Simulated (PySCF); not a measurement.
Compound: C9H8O.
Geometry (GFN2-xTB, Å), atoms numbered from 1 in this order:
```
atom  x, y, z in Å
C1     2.9492   -1.7447    1.5211
C2     2.1970   -0.9770    0.9863
C3     1.3040   -0.0753    0.3572
C4     1.7553    1.1633   -0.0886
C5     0.8649    2.0289   -0.6996
C6    -0.4580    1.6735   -0.8669
C7    -0.9170    0.4308   -0.4221
O8    -2.2385    0.1773   -0.6371
C9    -2.7643   -1.0562   -0.2136
C10   -0.0320   -0.4440    0.1910
H11    3.6100   -2.4122    1.9884
H12    2.7912    1.4361    0.0456
H13    1.2058    2.9919   -1.0498
H14   -1.1616    2.3402   -1.3398
H15   -2.2780   -1.8965   -0.7199
H16   -2.6705   -1.1825    0.8699
H17   -3.8192   -1.0353   -0.4830
H18   -0.3469   -1.4121    0.5491
```

Probes without a nucleus sit at each ring's centroid and 1 Å off its mean plane on both sides; NICS is minus the shielding there, NICSzz its component along the normal. Level: GIAO PBE0/pcSseg-1 (PySCF, non-relativistic, gas phase) on the GFN2-xTB geometry, one conformer.

Ring bond lengths (Å), with Mayer bond orders in brackets: C3–C4 1.392 (1.42), C4–C5 1.384 (1.42), C5–C6 1.380 (1.47), C6–C7 1.397 (1.37), C7–C10 1.387 (1.38), C10–C3 1.396 (1.39).

Problem. Give the NICS values of each ring in ppm.

Solution. 
| ring | type | NICS(0) | NICS(1), two faces | NICS(1)zz, two faces | rms pucker (Å) | centre to ring atoms, mean (Å) |
| --- | --- | --- | --- | --- | --- | --- |
| C3–C4–C5–C6–C7–C10 | 6-membered carbocycle; formal bonds all aromatic | -9.4 | -10.9 / -10.9 | -25.9 / -25.9 | 0.00 | 1.39 |

Problem. What can be read from them?

Solution. 
- C3–C4–C5–C6–C7–C10: mean NICS(1)zz -25.9 ppm, shielded, aromatic by this magnetic criterion (flat ring, no four-coordinate atom).

Problem. How equal are the bonds by HOMA? Use HOMA with the parameters of Krygowski (1993).

Solution. 
- C3–C4–C5–C6–C7–C10: HOMA 0.99 = 1 − EN − GEO, with mean bond length 1.389 Å, EN = α(Ropt − mean)² = 0.000 and GEO = α × variance = 0.010. The geometric and the magnetic index point the same way.

Problem. What is the mean of the two in-plane components of NICS at the first NICS(1) probe listed for ring C3–C4–C5–C6–C7–C10, 1 Å off the ring?

Solution. The isotropic value is a third of the trace: (3 × -10.9 − (-25.9))/2 = -3.4 ppm.

Problem. List the ring angles and the Hirshfeld charges of the ring atoms.

Solution. 
- C3–C4–C5–C6–C7–C10: C3 120.5° (+0.005 e), C4 119.3° (-0.054 e), C5 120.6° (-0.044 e), C6 120.4° (-0.064 e), C7 119.5° (+0.077 e), C10 119.8° (-0.071 e); sum 720.0° against 720° for a flat convex ring.

Problem. How shielded are the nuclei of the rings and their hydrogens (means over atoms taken as equivalent)?

Solution. 
```json
{"atoms": "C3", "environment": "substituted aromatic carbon", "σ isotropic (ppm)": "59.3", "principal values of the symmetric part, first atom (ppm)": "-41.2, 49.0, 170.0"}
{"atoms": "C4", "environment": "aromatic CH carbon", "σ isotropic (ppm)": "55.5", "principal values of the symmetric part, first atom (ppm)": "-48.6, 45.2, 170.0"}
{"atoms": "C5", "environment": "aromatic CH carbon", "σ isotropic (ppm)": "52.0", "principal values of the symmetric part, first atom (ppm)": "-57.1, 37.3, 175.8"}
{"atoms": "C6", "environment": "aromatic CH carbon", "σ isotropic (ppm)": "62.2", "principal values of the symmetric part, first atom (ppm)": "-26.3, 47.5, 165.3"}
{"atoms": "C7", "environment": "aromatic carbon bearing oxygen", "σ isotropic (ppm)": "20.4", "principal values of the symmetric part, first atom (ppm)": "-61.2, 7.6, 114.8"}
{"atoms": "C10", "environment": "aromatic CH carbon", "σ isotropic (ppm)": "69.2", "principal values of the symmetric part, first atom (ppm)": "-17.7, 52.8, 172.5"}
{"atoms": "H12", "environment": "aromatic hydrogen", "σ isotropic (ppm)": "24.26", "principal values of the symmetric part, first atom (ppm)": "20.7, 24.0, 28.1"}
{"atoms": "H13", "environment": "aromatic hydrogen", "σ isotropic (ppm)": "24.18", "principal values of the symmetric part, first atom (ppm)": "20.8, 25.0, 26.7"}
{"atoms": "H14", "environment": "aromatic hydrogen", "σ isotropic (ppm)": "24.47", "principal values of the symmetric part, first atom (ppm)": "20.7, 24.6, 28.2"}
{"atoms": "H18", "environment": "aromatic hydrogen", "σ isotropic (ppm)": "24.71", "principal values of the symmetric part, first atom (ppm)": "20.1, 23.2, 30.8"}
```

Run time: the PBE0/pcSseg-1 NMR shielding run behind this (18 atoms in its input) took 2.4 min on one thread of Intel Xeon at 2.5 GHz, with a peak memory of 0.9 GiB. The host was shared with other jobs.
